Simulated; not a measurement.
One change: `CC(=S)CI` becomes `BCC(C)=S`.

PBE0-D4/def2-TZVP geometries, multiplicity 1. Each molecule was computed in one conformer, which needn't be the lowest.

Elements past krypton have def2 core potentials.

```csv
property,`CC(=S)CI`
LUMO energy (PBE/def2-TZVPP) / eV,-3.51
HOMO energy (PBE/def2-TZVPP) / eV,-5.40
size of the dipole moment (PBE/def2-TZVPP) / D,2.14
HOMO energy (PBE0/def2-TZVPP) / eV,-6.63
LUMO energy (ωB97M-V/def2-TZVPP) / eV,-0.60
LUMO energy (B3LYP/def2-TZVPP) / eV,-2.83
```

(1) What does the change do to each property? (Estimate.)

Answers

(1) The calculation gave: 
```tsv
property	`BCC(C)=S`	shift
LUMO energy (PBE/def2-TZVPP) / eV	-2.78	0.73
HOMO energy (PBE/def2-TZVPP) / eV	-5.05	0.35
size of the dipole moment (PBE/def2-TZVPP) / D	2.79	0.65
HOMO energy (PBE0/def2-TZVPP) / eV	-6.25	0.38
LUMO energy (ωB97M-V/def2-TZVPP) / eV	0.22	0.82
LUMO energy (B3LYP/def2-TZVPP) / eV	-2.01	0.82
```

With PBE0 the HOMO rises by 0.38 eV and the LUMO rises by 0.85 eV, so the gap widens by about 0.47 eV. PBE moves the HOMO by 0.35 eV and ωB97M-V by 0.35 eV. Dipoles are sizes alone; their direction can turn.

B3LYP here is the variant with VWN-RPA as its local correlation; programs differ in this.

Spin–orbit coupling is left out; it splits and shifts lone-pair levels of the heavy atoms by tenths of an eV.

Positive LUMOs are unbound, so they and the gaps depend on the basis.

Wall times of runs on species here (10 to 12 atoms): PBE0-D4/def2-TZVPP single point (2 runs), 3.5 to 4.2 s each; B97M-V/def2-TZVPP single point, 10 s; wB97M-V/def2-TZVPP single point (2 runs), 13 to 14 s each; PBE0-D4/def2-TZVP relaxation (2 runs), 52 to 78 s each; PBE0-D4/def2-TZVP vibrational analysis, 4 min. They ran on 4 threads of AMD EPYC 7R43 or Arm Neoverse V1. The hosts were shared with other jobs. The program was a development build.
